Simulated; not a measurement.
Reactions of `C=CN=C[SeH]`.

Computed with an electronic-structure code on PBE0-D4/def2-TZVP structures; ΔE is electronic, products minus reactants. CBS: MP2 limit from def2 TZ/QZ plus the TZ coupled-cluster correction, frozen cores. This one scheme is used for every species. Double bonds are as drawn, so ΔE can hold a change between cis and trans. For Se outer-core shells are correlated without core-valence functions, which leaves a few kJ/mol of doubt a bond. Scalar relativity is left out up to krypton. One conformer a species, not always the lowest.

Question: Order these by ΔE at CCSD(T)/CBS, lowest first. (Estimate.)
A. `C=C/N=C\[SeH]` + `N=C(O)[SiH3]` → `N=C(O)[SiH2][SeH]` + `C=CN=C`
B. `C=C/N=C\[SeH]` + `BNC(C)O` → `CC(O)[SeH]` + `BN/C=N/C=C`
C. `C=C/N=C\[SeH]` + `B[NH][AlH2]` → `[AlH2][SeH]` + `BN/C=N/C=C`
D. `C=C/N=C\[SeH]` + `BN` → `BN/C=N/C=C` + H₂Se
E. `C=C/N=C\[SeH]` + `OPO` → `OP(O)[SeH]` + `C=CN=C`

Answer: A (-17.8 kcal/mol), E (-12.8 kcal/mol), C (-10.2 kcal/mol), D (+1.3 kcal/mol), B (+4.7 kcal/mol).

Largest T1 diagnostic: 0.015, for `BN/C=N/C=C`.

Wall times of runs on species here: PBE0-D4/def2-TZVP vibrational analysis (8 runs), 4.5 to 78 s each. They ran on 2 threads of various AMD EPYC, Arm Neoverse and Intel Xeon processors (where recorded). Some shared hosts; development build.
